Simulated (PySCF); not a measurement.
The same groups moved round the core (propene cyano+silyl). All species are isolated molecules in the gas phase. One relaxed conformer stands for each flexible species; it need not be the lowest. Strings in code marks are SMILES.

The brightest of the four lowest singlets (TDA) from two functionals at the same geometries (B3LYP-D3(BJ)/def2-TZVP), both in PySCF: PBE-D3(BJ)/def2-TZVP and B3LYP-D3(BJ)/def2-TZVP. B3LYP has the VWN-RPA correlation part, as in Gaussian. Excitations are Tamm–Dancoff values on a coarser integration grid. The basis has no diffuse functions, so Rydberg states are missing or too high.

```json
[
 {"species": "`C(#N)C(=C)C[SiH3]`", "B3LYP-D3(BJ)/def2-TZVP (eV)": "6.20"},
 {"species": "`C=C[C@@H]([SiH3])C#N`", "B3LYP-D3(BJ)/def2-TZVP (eV)": "6.55"},
 {"species": "`C/C(C#N)=C\\[SiH3]`", "B3LYP-D3(BJ)/def2-TZVP (eV)": "6.02"},
 {"species": "`C(=C\\C#N)(/C)[SiH3]`", "B3LYP-D3(BJ)/def2-TZVP (eV)": "6.07"},
 {"species": "`C/C([SiH3])=C\\C#N`", "B3LYP-D3(BJ)/def2-TZVP (eV)": "6.13"},
 {"species": "`C(/C)=C(\\[SiH3])C#N`", "B3LYP-D3(BJ)/def2-TZVP (eV)": "6.23"},
 {"species": "`C(#N)/C([SiH3])=C/C`", "B3LYP-D3(BJ)/def2-TZVP (eV)": "6.04"},
 {"species": "`C(/C#N)=C\\C[SiH3]`", "B3LYP-D3(BJ)/def2-TZVP (eV)": "6.02"},
 {"species": "`N#C/C=C\\C[SiH3]`", "B3LYP-D3(BJ)/def2-TZVP (eV)": "5.97"},
 {"species": "`N#CC/C=C\\[SiH3]`", "B3LYP-D3(BJ)/def2-TZVP (eV)": "6.99"}
]
```

Q: What does PBE-D3(BJ)/def2-TZVP give for each?

A: 
- `C(#N)C(=C)C[SiH3]`: 5.84
- `C=C[C@@H]([SiH3])C#N`: 5.98
- `C/C(C#N)=C\[SiH3]`: 5.75
- `C(=C\C#N)(/C)[SiH3]`: 5.84
- `C/C([SiH3])=C\C#N`: 5.91
- `C(/C)=C(\[SiH3])C#N`: 6.00
- `C(#N)/C([SiH3])=C/C`: 5.80
- `C(/C#N)=C\C[SiH3]`: 5.79
- `N#C/C=C\C[SiH3]`: 5.74
- `N#CC/C=C\[SiH3]`: 6.51
Over these rows, drawn at random from the members with no instability flagged (it was tested for open shells, ions and some series alone), PBE minus B3LYP-D3(BJ): mean -0.31 eV, from -0.57 eV to -0.22 eV.
